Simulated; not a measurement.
Reaction (formal exchange of groups at the Si–C bond): `F[C]1=C([SiH3])[CH2][AlH]1` + `N[BH][GeH3]` → `N[B]([SiH3])[GeH3]` + `F[C]1=C[CH2][AlH]1`

Program: an electronic-structure code. Geometries: PBE0-D4/def2-TZVP. ΔE: electronic, gas phase. CCSD(T)/CBS adds triple-zeta CCSD(T) − MP2 to the extrapolated MP2 energy (def2 sets, frozen cores). Functionals use def2-TZVPP. B3LYP here is the variant with VWN-RPA as its local correlation; programs differ in this. For Ge outer-core shells are correlated without core-valence functions, which leaves a few kJ/mol of doubt a bond. Scalar relativity is left out up to krypton. One conformer a species, not always the lowest.

`F[C]1=C([SiH3])[CH2][AlH]1`:

```xyz
12

F    -0.388    2.033    1.437
C     0.143    0.834    1.188
C    -0.061    0.156    0.038
Si   -1.092    0.684   -1.430
C     0.687   -1.184    0.064
Al    1.250   -0.597    1.854
H    -2.150   -0.337   -1.662
H    -1.719    2.013   -1.226
H    -0.221    0.722   -2.636
H     0.018   -2.043   -0.028
H     1.437   -1.262   -0.728
H     2.096   -1.019    3.128
```

`N[BH][GeH3]`:

Z-matrix (Å, degrees):
```
Ge
B 1 2.064
H 1 1.542 2 112.0
H 1 1.546 2 112.0 3 -120.2
H 1 1.542 2 112.0 3 119.6
N 2 1.384 1 120.3 3 119.8
H 2 1.198 1 121.6 3 -60.2
H 6 1.008 2 123.0 1 -180.0
H 6 1.007 2 123.6 1 0.0
```

`N[B]([SiH3])[GeH3]`:

Cartesian coordinates in Å:
```
N 1.559 0.765 0.137
B 0.324 0.143 0.051
Si -0.224 -1.194 1.459
Ge -0.904 0.628 -1.543
H 1.892 1.441 -0.533
H 2.219 0.587 0.879
H -0.489 -2.529 0.853
H -1.476 -0.764 2.144
H 0.829 -1.370 2.506
H -1.235 -0.601 -2.411
H -0.243 1.678 -2.467
H -2.251 1.215 -1.075
```

`F[C]1=C[CH2][AlH]1`:

Cartesian coordinates in Å:
```
F 0.407 -0.883 2.411
C 0.090 -0.559 1.155
C 0.614 0.501 0.511
C 0.078 0.634 -0.905
Al -0.938 -0.981 -0.416
H 1.339 1.191 0.947
H 0.859 0.559 -1.666
H -0.461 1.570 -1.072
H -1.989 -2.033 -0.964
```

```json
{"level": "PBE0-D4", "ΔE (kJ/mol)": "15.3"}
{"level": "B3LYP-D4", "ΔE (kJ/mol)": "22.2"}
{"level": "CCSD/def2-TZVPP", "ΔE (kJ/mol)": "21.2"}
{"level": "CCSD/CBS(def2)", "ΔE (kJ/mol)": "21.1"}
```

(1) What does CCSD(T)/CBS give? (An estimate is asked.)

Largest T1 diagnostic among the species: 0.013.

## Answers

(1) The calculation gave: +21.4 kJ/mol. The listed levels differ from it by -6.1, 0.8, -0.2, -0.3 kJ/mol.

CCSD(T)/CBS has its own doubt, a few kJ/mol and more with outer-core shells, so smaller differences from it don't rank the levels.

Wall-clock times of runs on species here (9 to 12 atoms): PBE0-D4/def2-TZVPP single point (4 runs), 1.1 to 4.2 s each on 2 to 4 threads; B3LYP-D4/def2-TZVPP single point (4 runs), 1.5 to 6.5 s each on 2 to 4 threads; PBE0-D4/def2-TZVP relaxation (4 runs), 7.5 s to 2 min each on 2 to 4 threads; PBE0-D4/def2-TZVP vibrational analysis (2 runs), 37 s to 3.2 min each on 2 threads; CCSD(T)/def2-TZVPP single point (4 runs), 22 s to 4.5 min each on 2 to 4 threads. They ran on various AMD EPYC and Arm Neoverse processors. The hosts were shared with other jobs. The program was a development build.
